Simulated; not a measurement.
`CBOC=O`. The species carries charge 0 and has multiplicity 1. The geometry is a stationary point of PBE0-D4/def2-TZVP. It is one conformer, not always the lowest.

```xyz
10

C    -0.534   -1.482    0.640
B    -0.228    0.016    0.379
O     0.307    0.372   -0.844
C     0.791    1.610   -1.101
O     1.238    2.357   -0.293
H     0.029   -1.815    1.520
H    -0.296   -2.140   -0.198
H    -1.588   -1.613    0.911
H    -0.462    0.884    1.167
H     0.743    1.812   -2.181
```

Problem. What is the dipole moment at PBE/def2-TZVPP? (An estimate is asked.)

Solution. Computed: 1.97 D, with components (-0.93, -1.49, -0.89) D in this frame, pointing from negative to positive charge.

Problem. And with r2SCAN, B3LYP, ωB97M-V? (An estimate is asked.)

Solution. Computed: r2SCAN 2.06 D, B3LYP 2.02 D, ωB97M-V 2.02 D.

Problem. Give the Mulliken charges with PBE, B3LYP, r2SCAN in def2-TZVPP. (An estimate is asked.)

Solution. The program gave:
| atom | PBE | B3LYP | r2SCAN |
| --- | --- | --- | --- |
| C1 | -0.33 | -0.30 | -0.23 |
| B2 | 0.14 | 0.16 | 0.21 |
| O3 | -0.20 | -0.27 | -0.28 |
| C4 | 0.19 | 0.24 | 0.30 |
| O5 | -0.21 | -0.25 | -0.28 |
| H6 | 0.11 | 0.10 | 0.07 |
| H7 | 0.10 | 0.10 | 0.06 |
| H8 | 0.11 | 0.10 | 0.07 |
| H9 | 0.00 | 0.02 | 0.00 |
| H10 | 0.09 | 0.11 | 0.08 |

B3LYP here is the variant with VWN-RPA as its local correlation; programs differ in this.

Wall times of runs on this molecule (10 atoms): PBE0-D4/def2-TZVPP single point, 2.3 s; B97M-V/def2-TZVPP single point, 7 s; wB97M-V/def2-TZVPP single point, 8.5 s; PBE0-D4/def2-TZVP relaxation, 38 s; PBE0-D4/def2-TZVP vibrational analysis, 1.9 min. They ran on 2 threads of Intel Xeon Platinum 8488C. The hosts were shared, and the program was a development build.
